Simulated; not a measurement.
Values are calculated unless marked as measured or tabulated.
Coulomb parameter of the 5f shell of the fermium ion Fm+ in the model configuration [Rn] 5f12 7s1, as a second difference U = [E(n + 1) + E(n - 1) - 2 E(n)] / (1)^2 with all orbitals relaxed. "Bare": the charge of the atom changes with n. "Screened": the 7s shell takes up the change at fixed total charge, which measures U(5f,5f) + U(7s,7s) - 2 U(5f,7s). Code: a radial shooting solver on a logarithmic mesh with Libxc functionals. Model: scalar-relativistic Kohn-Sham, PBE, spin-unpolarised, spherical densities, finite nucleus; Fermi nuclear charge, rms radius 5.89 fm (estimated from 0.836 A^(1/3) + 0.57 fm).

case         configuration  E - E(n) (eV)
start        [Rn] 5f12 7s1          0.000
bare +1      [Rn] 5f13 7s1         -5.861
bare -1      [Rn] 5f11 7s1         18.755
screened +1      [Rn] 5f13         -0.399
screened -1  [Rn] 5f11 7s2          4.510

U(bare) = 12.894 eV, U(screened by 7s) = 4.111 eV, against the Slater integral F0(5f,5f) = 22.408 eV with frozen orbitals.

Timing: 5 timed runs behind this took 0.17 to 0.55 s of wall time each (median 0.18 s), on one thread (processor not recorded).
